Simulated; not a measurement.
Species: C$_{4}$H$_{10}$Si$_{2}$, charge 0, multiplicity 1. 
Structure (B3LYP-D3(BJ)/def2-TZVP minimum search):
```
C
H 1 1.0938
H 1 1.0948 2 106.06
C 1 1.5453 2 110.88 3 -119.63
H 4 1.0938 1 110.88 2 52.24
H 4 1.0948 5 106.06 1 119.63
Si 1 1.8817 2 109.33 3 116.42
H 7 1.4849 1 111.15 2 -70.25
H 7 1.4871 8 107.41 1 -120.78
C 7 1.8718 8 109.30 9 -118.79
C 10 1.3417 7 124.64 8 -133.02
H 10 1.0904 11 117.99 7 -178.99
H 11 1.0904 10 117.99 12 -0.61
Si 11 1.8718 13 117.37 10 -179.06
H 14 1.4849 11 109.30 13 45.98
H 14 1.4871 15 107.41 11 118.79
```

Basis-set convergence of Hartree-Fock and CCSD(T) correlation energies (hartree) with the program. Valence correlation only, unless marked. Spin-orbit coupling is left out. No relativistic terms.

```json
[
 {"basis": "cc-pV(D+d)Z", "functions": "152", "E(HF)": "-735.17106", "E(corr, CCSD(T))": "-0.85156"},
 {"basis": "cc-pV(T+d)Z", "functions": "338", "E(HF)": "-735.23927", "E(corr, CCSD(T))": "-1.01918"},
 {"basis": "cc-pV(Q+d)Z", "functions": "648", "E(HF)": "-735.25592", "E(corr, CCSD(T))": "-1.07091"}
]
```

Extrapolating the two largest sets (X = 3 and 4) as X^-3: E(corr) = (64·(-1.07091) - 27·(-1.01918))/37 = -1.1087 Eh, an estimate of the basis-set limit. The largest set recovers 96.6 % of it, the smallest 76.8 %.
